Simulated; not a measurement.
Results at the PBE0-D4/def2-TZVP geometry: LUMO energy (B3LYP/def2-TZVPP) -1.38 eV; HOMO–LUMO gap (PBE/def2-TZVPP) 3.34 eV; size of the dipole moment (ωB97M-V/def2-TZVPP) 0.54 D.

Which molecule gave them?
A. `[TeH]C1[O][AlH][SiH2]1`
B. `C[N]1C[SiH2][GaH]1`
C. `[CH3][GaH]/[N]=C\[SiH3]`
D. `C[Si@H]1N[C@@H]1[GaH2]`

B. The others give `C[Si@H]1N[C@@H]1[GaH2]`: -1.32, 3.17, 2.97; `[CH3][GaH]/[N]=C\[SiH3]`: -1.19, 2.94, 0.80; `[TeH]C1[O][AlH][SiH2]1`: -1.90, 2.60, 2.15.

B3LYP here is the variant with VWN-RPA as its local correlation; programs differ in this.

Wall-clock times of runs on species here: PBE0-D4/def2-TZVP relaxation (4 runs), 8 to 71 s each. They ran on 2 to 4 threads of AMD EPYC 7R13 or Arm Neoverse V1, plus one NVIDIA H100 GPU for 3 of the runs. Shared hosts and GPUs; development build.
